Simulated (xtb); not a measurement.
C₂H₂Cl₂, charge +1, doublet, at a GFN2-xTB geometry (a state made from the parent by changing its charge; the spin is typed, not shown lowest).

Here is a job for xtb.
```
$ xtb mol.xyz --gfn 1 --chrg 1 --uhf 1 --hess --json

# file mol.xyz
6

Cl     2.07534641     0.35490021     0.01824010
C      0.58309707    -0.36698332    -0.00102571
C     -0.58309707     0.36698332     0.00102571
Cl    -2.07534641    -0.35490021    -0.01824010
H      0.55808438    -1.45509337    -0.01552916
H     -0.55808438     1.45509337     0.01552916
```

What does this run give for the harmonic frequencies (imaginary ones negative), zero-point energy, partial charges in atom order, total energy?


| Item | Result |
|---|---|
| harmonic frequencies (imaginary ones negative) | 159, 225, 347, 762, 821, 930, 957, 1184, 1227, 1410, 3052, 3057 cm⁻¹ |
| zero-point energy | 20.2 kcal/mol |
| partial charges in atom order | Cl1 0.30, C2 0.10, C3 0.10, Cl4 0.30, H5 0.10, H6 0.10 |
| total energy | -13.244439 Ha |
